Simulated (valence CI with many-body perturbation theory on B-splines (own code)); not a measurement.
Rn XXXVI: magnetic and hyperfine properties of the levels

Calculated by valence CI with perturbative core correlation (CI+MBPT): five valence electrons over a frozen Dirac-Fock core [Kr] 4d10, a basis of 7 s, 7 p, 7 d, 7 f, 4 g, 2 h functions for each j, with the one-electron correlation potential Σ1 (screened to all orders), the two-electron term Σ2, the three-electron term Σ3, Breit, model QED; selected single and double excitations, second order for the rest, scaled by the run's own slope (own B-spline code, finite nucleus).

The last digits are not significant, and no measured levels were compared; by estimate large intervals hold to a few tenths of a per cent, small ones and those within an open d or f shell to about a per cent. Among the levels kept, up to 960 cm⁻¹ of a level comes from second order outside the variational space, and about a tenth of that is noise between levels of different J, which matters for small intervals. Only levels of the ground parity were solved; by the run's estimate the other parity begins above the list, which can be wrong where configurations are misplaced.

A/g_I is the dipole constant over the nuclear g factor μ/I (μ in nuclear magnetons, uniformly magnetised nucleus), B/Q the quadrupole constant per barn. Both hold the static response of the core; the bare values leave it out. Large factors of s and p1/2 electrons are usually good to 5 to 10 %; those of open d and f shells near neutrality can be off by tens of per cent, and small factors of p3/2, d and f electrons come from cancelling terms and can be off by a factor of two or in sign, in half-filled shells by more. B is blank for J = 1/2, where it vanishes, and for nearly pure S terms. Energies count from the lowest level.

Levels are named by their leading jj configuration (3d3/2^4 stands for four electrons in 3d with j = 3/2), which in mixed levels can hold well under half, so a name can repeat and another be missing. Letters in brackets count levels of one name in rising energy.

```csv
Level,E (eV),g,A/g_I (MHz),A/g_I bare,B/Q (MHz/b),B/Q bare
(4f5/2^5) J=5/2,0.000,0.619,9770,8990,-8290,-7550
(4f5/2^4 4f7/2) J=7/2 [a],5.611,0.918,6550,6450,-6970,-6360
(4f5/2^4 4f7/2) J=5/2,7.085,0.956,6990,7090,-4560,-4100
(4f5/2^4 4f7/2) J=3/2 [a],7.680,0.880,8330,8320,-2090,-1850
(4f5/2^4 4f7/2) J=1/2,8.582,-0.321,21800,19100,,
(4f5/2^4 4f7/2) J=9/2 [a],9.019,1.039,5670,5910,-5640,-5160
(4f5/2^4 4f7/2) J=15/2,10.466,1.015,6260,6480,1140,860
(4f5/2^4 4f7/2) J=11/2 [a],10.766,1.072,5650,6000,-3790,-3510
(4f5/2^4 4f7/2) J=7/2 [b],11.095,1.208,4070,4720,-211,-231
(4f5/2^4 4f7/2) J=13/2,11.589,1.062,5840,6180,-2750,-2620
(4f5/2^4 4f7/2) J=9/2 [b],13.366,1.216,4150,4840,4290,3820
(4f5/2^3 4f7/2^2) J=5/2 [a],14.715,1.195,4240,4860,-2050,-1900
(4f5/2^4 4f7/2) J=11/2 [b],15.415,1.201,4350,5010,6040,5380
(4f5/2^3 4f7/2^2) J=9/2 [a],15.955,0.961,5940,5930,-4000,-3640
(4f5/2^3 4f7/2^2) J=5/2 [b],16.135,1.115,5410,5890,-5530,-5000
(4f5/2^3 4f7/2^2) J=15/2 [a],16.177,1.088,5340,5710,-2480,-2380
(4f5/2^3 4f7/2^2) J=3/2 [a],16.415,0.700,9130,8560,165,114
(4f5/2^3 4f7/2^2) J=11/2 [a],16.739,1.050,5440,5690,-1280,-1200
(4f5/2^3 4f7/2^2) J=13/2 [a],16.809,1.031,5680,5890,-3110,-2880
(4f5/2^3 4f7/2^2) J=1/2 [a],17.885,0.344,17700,16900,,
(4f5/2^4 4f7/2) J=3/2 [b],17.993,1.800,-2830,-870,2510,2230
(4f5/2^3 4f7/2^2) J=17/2 [a],18.251,1.013,5930,6110,5920,5270
(4f5/2^3 4f7/2^2) J=7/2 [a],18.380,0.989,6080,6190,-2210,-2060
(4f5/2^3 4f7/2^2) J=7/2 [b],19.250,0.954,6380,6390,659,656
(4f5/2^3 4f7/2^2) J=9/2 [b],20.252,1.016,5740,5910,3920,3480
(4f5/2^3 4f7/2^2) J=15/2 [b],20.283,1.000,6110,6260,530,467
(4f5/2^3 4f7/2^2) J=9/2 [c],20.290,1.050,5560,5820,-212,-200
(4f5/2^3 4f7/2^2) J=19/2,20.582,1.044,5750,6010,8070,7200
(4f5/2^3 4f7/2^2) J=11/2 [b],21.005,1.085,5350,5720,918,801
(4f5/2^3 4f7/2^2) J=21/2,21.175,1.054,5760,6070,10600,9460
(4f5/2^3 4f7/2^2) J=5/2 [c],21.311,0.976,6330,6420,1630,1470
(4f5/2^3 4f7/2^2) J=13/2 [b],21.456,0.967,6490,6560,-3240,-2880
(4f5/2^3 4f7/2^2) J=17/2 [b],21.563,1.009,6220,6420,-278,-251
(4f5/2^3 4f7/2^2) J=5/2 [d],21.999,0.995,6360,6530,2920,2620
(4f5/2^3 4f7/2^2) J=13/2 [c],22.041,1.072,5660,6020,1980,1730
(4f5/2^3 4f7/2^2) J=3/2 [b],22.097,1.287,228,717,4750,4280
(4f5/2^3 4f7/2^2) J=7/2 [c],22.294,1.394,2000,3080,3530,3140
(4f5/2^3 4f7/2^2) J=9/2 [d],23.061,1.087,5300,5670,979,878
(4f5/2^3 4f7/2^2) J=15/2 [c],23.354,1.103,5010,5400,1360,1150
(4f5/2^3 4f7/2^2) J=11/2 [c],23.365,1.041,5570,5810,7170,6420
```

The run behind this needed 6.7 min of wall time on one thread of Intel Xeon at 2.3 GHz. The host was shared with other jobs, which can slow a run.
